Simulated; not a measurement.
All-electron atom: Rn3+ in [Xe] 4f14 5d10 6s1 6p4 (not the ground configuration).

All-electron calculation, scalar-relativistic Kohn-Sham, r2SCAN, spin-polarised, spherical densities, finite nucleus; open shells are filled with parallel spins first (spin-orbit coupling, left out, can overturn this in heavy ions); meta-GGA in the generalised Kohn-Sham scheme; Fermi nuclear charge, rms radius 5.6915 fm. Program: a radial shooting solver on a logarithmic mesh with Libxc functionals.

Energy parts (Ry):
total: -47094.7796
kinetic: 53968.6573
electron-nucleus: -117924.5843
Hartree: 17699.2509
exchange-correlation: -838.1035

Orbitals (lengths in bohr, moments of r in powers of bohr; r(max) is where P^2 peaks):
orbital  occ.  eigenvalue (Ry)    r(max)
1s up       1        -7254.509  0.009126
1s down     1        -7254.498  0.009126
2s up       1        -1325.487   0.05340
2s down     1        -1325.485   0.05340
2p up       3        -1124.483   0.04490
2p down     3        -1124.477   0.04490
3s up       1        -327.8944    0.1506
3s down     1        -327.8900    0.1506
3p up       3        -270.8290    0.1518
3p down     3        -270.8238    0.1518
3d up       5        -215.9458    0.1240
3d down     5        -215.9405    0.1240
4s up       1        -80.61026    0.3374
4s down     1        -80.59852    0.3374
4p up       3        -61.85084    0.3574
4p down     3        -61.83857    0.3574
4d up       5        -41.10927    0.3620
4d down     5        -41.09520    0.3621
4f up       7        -18.54417    0.3215
4f down     7        -18.52914    0.3215
5s up       1        -17.51510    0.7206
5s down     1        -17.48616    0.7211
5p up       3        -12.03997    0.8002
5p down     3        -12.01620    0.8009
5d up       5         -5.90370    0.9327
5d down     5         -5.84957    0.9310
6s up       1         -3.96923     1.623
6s down     0         -3.68214     1.609
6p up       3         -2.71774     1.928
6p down     1         -2.45575     1.950

The highest occupied level is 6p down at -33.412 eV. The configuration is held as typed, so some empty levels lie below it. Spin moment in Bohr magnetons: 3. Summed over all electrons, <r^2> = 49.71 bohr^2, which gives a Langevin (diamagnetic) susceptibility term of -39.4 x 10^-6 cm^3/mol. The electron density at the nucleus is 4.092e+06 e/bohr^3 (large components only).

Time and hardware: the run behind this took 0.34 s on one thread (processor not recorded).
